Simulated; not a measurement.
Basis-set extrapolation for C₂H₇FSi₂, SMILES `F[Si]1([SiH3])CC1` (PBE0-D4/def2-TZVP geometry, frozen core). Multiplicity 1, RHF reference.

|  | def2-TZVPP | def2-QZVPP |
| --- | --- | --- |
| HF | -757.230328 | -757.256733 |
| MP2 correlation | -0.833003 | -0.896938 |
| CCSD(T) correlation | -0.916843 | not run |

Energies in hartree. Use E(X) = E(∞) + A·exp(−7.88·√X) for Hartree–Fock and E(X) = E(∞) + B·X^(−2.97) for correlation, with X = 3 and 4, and add CCSD(T) minus MP2 of the smaller set to the MP2 limit.

**Question.** What is the CCSD(T) energy at the basis-set limit?

**Answer.** HF limit: -757.256733 + (-0.026405) × 0.13774 = -757.26037. MP2 limit: -0.896938 + (-0.063935) × 0.74074 = -0.94430. Higher-order term: -0.916843 − (-0.833003) = -0.08384. Total: -758.28851 hartree, 3.85 eV below CCSD(T)/def2-TZVPP.

Wall-clock times of runs on this molecule (12 atoms): PBE0-D4/def2-TZVPP single point, 4.1 s; CCSD(T)/def2-TZVPP single point, 4 min. They ran on 4 threads of Arm Neoverse V1. The hosts were shared with other jobs. The program was a development build.
